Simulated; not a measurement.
Consider the formal exchange of groups at the Ag–Ag bond: `[Ag][Ag]` + `CSSC` → 2 `C[S][Ag]`.

Isolated molecules relaxed with PBE0-D4/def2-TZVP; ΔE leaves out vibrations. CCSD(T)/CBS is the MP2 limit (def2-TZVPP, def2-QZVPP) plus CCSD(T) − MP2 in def2-TZVPP, frozen cores. Functionals use def2-TZVPP. HSE06 is defined as in plane-wave codes. def2 core potentials past Kr. For Ag outer-core shells are correlated without core-valence functions, which leaves a few kJ/mol of doubt a bond. Each species was taken in one conformer, which may not be the lowest.

```tsv
level	ΔE (kcal/mol)
PBE-D4	7.1
HSE06-D4	7.0
```

(1) What does CCSD(T)/CBS give? (Best estimate.)

(2) What do rigid-rotor, harmonic-oscillator terms from PBE0-D4/def2-TZVP frequencies (298.15 K, 1 bar) make of the CCSD(T)/CBS value? (Estimate.)

Largest T1 diagnostic among the species: 0.022, so the coupled-cluster value is less sure than usual.

Answers

(1) Computed: +7.1 kcal/mol. The listed levels differ from it by 0.0, -0.1 kcal/mol.

(2) Computed: ΔZPE = -0.6 kcal/mol, ΔH = +6.6 kcal/mol, ΔS = 35 J/(mol·K), ΔG = +4.0 kcal/mol.

At CCSD(T), def2-SVP lies −4.4 kcal/mol from the extrapolated value and def2-TZVPP −2.9 kcal/mol. In def2-TZVPP, CCSD(T) changes the Hartree–Fock value by +1.4 kcal/mol (the triples alone add +0.3 kcal/mol) and MP2 changes it by +3.4 kcal/mol. Leaving LDA and LC-ωPBE aside and taking each functional with its dispersion term where it has one, the values, not all of them listed here, spread over 7.8 kcal/mol, from ωB97X-V to B97M-V.

CCSD(T)/CBS has its own doubt, a few kJ/mol and more with outer-core shells, so smaller differences from it don't rank the levels.

Wall times of runs on species here (2 to 10 atoms): LC-wPBE/def2-TZVPP single point (2 runs), 1 to 2.3 s each on 2 threads; CCSD(T)/def2-TZVPP single point (3 runs), 3.1 s to 4.4 min each on 2 threads, plus one NVIDIA H100 GPU for one of the runs; B97M-V/def2-TZVPP single point (3 runs), 2.7 to 25 s each on 2 threads; PBE0-D4/def2-TZVP vibrational analysis (3 runs), 5.5 s to 9.3 min each on 2 threads. The processor was AMD EPYC 7R13 (where recorded). Some hosts and some GPUs were shared, so the times are rough. The program was a development build.
